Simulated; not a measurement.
Tb3+, 62 electrons, occupied as [Kr] 4d10 4f8 5s2 5p5 5f1 (not the ground configuration).

Calculated with a radial shooting solver on a logarithmic mesh with Libxc functionals: Dirac Kohn-Sham, PW91, spin-unpolarised, spherical densities, finite nucleus; open shells fill j = l - 1/2 first; Fermi nuclear charge, rms radius 5.06 fm.

Energy parts (Ry):
part                       energy
total                 -23432.3347
kinetic                25624.0897
electron-nucleus      -57501.2015
Hartree                 8959.1603
exchange-correlation    -514.3832

Orbitals (lengths in bohr, moments of r in powers of bohr; r(max) is where P^2 peaks; r(90%) holds 90 % of the orbital's charge):
| orbital | occ. | eigenvalue (Ry) | <1/r> | r(90%) | r(max) | small-component weight |
|---|---|---|---|---|---|---|
| 1s1/2 | 2 | -3810.222 | 73.09 | 0.0389 | 0.01364 | 5.88e-02 |
| 2s1/2 | 2 | -633.7892 | 17.47 | 0.142 | 0.07767 | 1.30e-02 |
| 2p1/2 | 2 | -602.5199 | 17.45 | 0.125 | 0.05858 | 1.31e-02 |
| 2p3/2 | 4 | -547.6309 | 15.35 | 0.134 | 0.06451 | 1.21e-02 |
| 3s1/2 | 2 | -142.8962 | 6.377 | 0.351 | 0.2200 | 4.14e-03 |
| 3p1/2 | 2 | -129.2827 | 6.293 | 0.344 | 0.2073 | 4.08e-03 |
| 3p3/2 | 4 | -117.9533 | 5.760 | 0.362 | 0.2198 | 3.81e-03 |
| 3d3/2 | 4 | -94.46910 | 5.640 | 0.334 | 0.1743 | 3.69e-03 |
| 3d5/2 | 6 | -91.99740 | 5.507 | 0.339 | 0.1778 | 3.61e-03 |
| 4s1/2 | 2 | -30.68449 | 2.666 | 0.778 | 0.5050 | 1.32e-03 |
| 4p1/2 | 2 | -25.34640 | 2.560 | 0.804 | 0.5087 | 1.24e-03 |
| 4p3/2 | 4 | -22.81681 | 2.378 | 0.847 | 0.5352 | 1.14e-03 |
| 4d3/2 | 4 | -14.01582 | 2.159 | 0.925 | 0.5415 | 9.75e-04 |
| 4d5/2 | 6 | -13.55747 | 2.115 | 0.941 | 0.5501 | 9.49e-04 |
| 4f5/2 | 6 | -3.12931 | 1.599 | 1.37 | 0.5476 | 5.80e-04 |
| 4f7/2 | 2 | -3.06597 | 1.581 | 1.39 | 0.5525 | 5.70e-04 |
| 5s1/2 | 2 | -6.16137 | 1.039 | 1.84 | 1.166 | 2.92e-04 |
| 5p1/2 | 2 | -4.64410 | 0.9314 | 2.05 | 1.261 | 2.40e-04 |
| 5p3/2 | 3 | -4.26970 | 0.8720 | 2.17 | 1.333 | 2.17e-04 |
| 5d3/2 | 0 | -2.22940 | 0.6443 | 2.97 | 1.683 | 1.23e-04 |
| 5d5/2 | 0 | -2.18871 | 0.6327 | 3.02 | 1.712 | 1.19e-04 |
| 5f5/2 | 1 | -0.86457 | 0.2919 | 6.24 | 3.837 | 3.03e-05 |
| 5f7/2 | 0 | -0.86263 | 0.2913 | 6.26 | 3.853 | 3.04e-05 |
| 6s1/2 | 0 | -1.92384 | 0.4343 | 4.22 | 2.738 | 6.68e-05 |
| 6p1/2 | 0 | -1.54265 | 0.3762 | 4.84 | 3.149 | 5.19e-05 |
| 6p3/2 | 0 | -1.47545 | 0.3587 | 5.03 | 3.323 | 4.82e-05 |
| 6f5/2 | 0 | -0.50159 | 0.1836 | 10.8 | 7.989 | 1.86e-05 |
| 6f7/2 | 0 | -0.50042 | 0.1833 | 10.8 | 8.004 | 1.86e-05 |

The highest occupied level is 5f5/2 at -11.763 eV. The configuration is held as typed, so some empty levels lie below it. The electron density at the nucleus is 6.868e+05 e/bohr^3. The density falls to 0.001 e/bohr^3 at r = 4.50 bohr.

Run time: the run behind this took 0.26 s on one thread (processor not recorded).
